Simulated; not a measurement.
Start from `CC1(O)[SiH2]S1` and change one atom or group to get `OC1([SiH3])[SiH2]S1`.

PBE0-D4/def2-TZVP geometries, multiplicity 1. Each molecule was computed in one conformer, which needn't be the lowest.

```json
{"property": "LUMO energy (B3LYP/def2-TZVPP) / eV", "`CC1(O)[SiH2]S1`": "-0.72"}
{"property": "size of the dipole moment (ωB97M-V/def2-TZVPP) / D", "`CC1(O)[SiH2]S1`": "1.81"}
{"property": "HOMO–LUMO gap (ωB97M-V/def2-TZVPP) / eV", "`CC1(O)[SiH2]S1`": "10.24"}
{"property": "HOMO energy (B3LYP/def2-TZVPP) / eV", "`CC1(O)[SiH2]S1`": "-6.68"}
{"property": "HOMO–LUMO gap (PBE/def2-TZVPP) / eV", "`CC1(O)[SiH2]S1`": "4.37"}
{"property": "LUMO energy (PBE0/def2-TZVPP) / eV", "`CC1(O)[SiH2]S1`": "-0.50"}
```

(1) What does the change do to each property? (Best estimate.)

Results:

(1) The program gave:
```tsv
property	`OC1([SiH3])[SiH2]S1`	shift
LUMO energy (B3LYP/def2-TZVPP) / eV	-0.88	-0.16
size of the dipole moment (ωB97M-V/def2-TZVPP) / D	2.16	0.35
HOMO–LUMO gap (ωB97M-V/def2-TZVPP) / eV	10.25	0.01
HOMO energy (B3LYP/def2-TZVPP) / eV	-6.84	-0.16
HOMO–LUMO gap (PBE/def2-TZVPP) / eV	4.40	0.03
LUMO energy (PBE0/def2-TZVPP) / eV	-0.67	-0.17
```

Dipoles are sizes alone; their direction can turn.

Positive LUMOs are unbound, so they and the gaps depend on the basis.

B3LYP here is the variant with VWN-RPA as its local correlation; programs differ in this.

Wall times of runs on species here (11 atoms): PBE0-D4/def2-TZVPP single point (2 runs), 2.7 to 7.5 s each; B97M-V/def2-TZVPP single point, 8 s; wB97M-V/def2-TZVPP single point (2 runs), 11 to 26 s each; PBE0-D4/def2-TZVP relaxation (2 runs), 32 to 75 s each; PBE0-D4/def2-TZVP vibrational analysis, 2.3 min. They ran on 4 threads of Arm Neoverse N1 or Arm Neoverse V2. The hosts were shared with other jobs. The program was a development build.
